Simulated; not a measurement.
Reactions of C$_{3}$H$_{6}$F$_{2}$Ge (`C=C[CH2][GeH]([F])[F]`).

Isolated molecules relaxed with PBE0-D4/def2-TZVP; ΔE leaves out vibrations. CBS: MP2 limit from def2 TZ/QZ plus the TZ coupled-cluster correction, frozen cores. This one scheme is used for every species. DFT in def2-TZVPP. For Ge outer-core shells are correlated without core-valence functions, which leaves a few kJ/mol of doubt a bond. Scalar relativity is left out up to krypton. One conformer a species, not always the lowest.

| reaction | PBE0-D4 (kJ/mol) | CCSD/CBS(def2) (kJ/mol) | CCSD(T)/CBS(def2) (kJ/mol) |
| --- | --- | --- | --- |
| `C=C[CH2][GeH]([F])[F]` + H₂O → `[OH][GeH]([F])[F]` + `C=CC` | -43 | -43 | -41 |
| `C=C[CH2][GeH]([F])[F]` + HCl → `[F][GeH]([F])[Cl]` + `C=CC` | -72 | -67 | -66 |
| `C=C[CH2][GeH]([F])[F]` + H₂ → `[CH3][GeH]([F])[F]` + `C=C` | -52 | -59 | -54 |
| `C=C[CH2][GeH]([F])[F]` → `[F][Ge][F]` + `C=CC` | 39 | 35 | 36 |
| `C=C[CH2][GeH]([F])[F]` + H₂ → `C=C[CH2][GeH2][F]` + H–F | 54 | 53 | 55 |
| `C=C[CH2][GeH]([F])[F]` + CH₃SH → `C[S][GeH]([F])[F]` + `C=CC` | -51 | -45 | -46 |
| `C=C[CH2][GeH]([F])[F]` + H–F → `[F][GeH]([F])[F]` + `C=CC` | -61 | -60 | -58 |
| `C=C[CH2][GeH]([F])[F]` + `OC(F)(F)F` → `C=CCOC(F)(F)F` + `[F][GeH2][F]` | 88 | 88 | 89 |
| `C=C[CH2][GeH]([F])[F]` → `C=CCF` + `[F][GeH]` | 271 | 272 | 276 |
| `C=C[CH2][GeH]([F])[F]` + `BN[SiH3]` → `BN([SiH3])C=C` + `[CH3][GeH]([F])[F]` | 4 | 10 | 8 |

Largest T1 diagnostic: 0.015, for `[F][Ge][F]`.

Wall-clock times of runs on species here (2 to 13 atoms): PBE0-D4/def2-TZVPP single point (22 runs), 0.05 to 4 s each on 2 to 4 threads, plus one NVIDIA H100 GPU for 3 of the runs; PBE0-D4/def2-TZVP vibrational analysis (21 runs), 0.15 s to 3.7 min each on 2 to 4 threads, plus one NVIDIA H100 GPU for 2 of the runs. They ran on various AMD EPYC, Arm Neoverse and Intel Xeon processors (where recorded). Some hosts and some GPUs were shared, and the program was a development build.
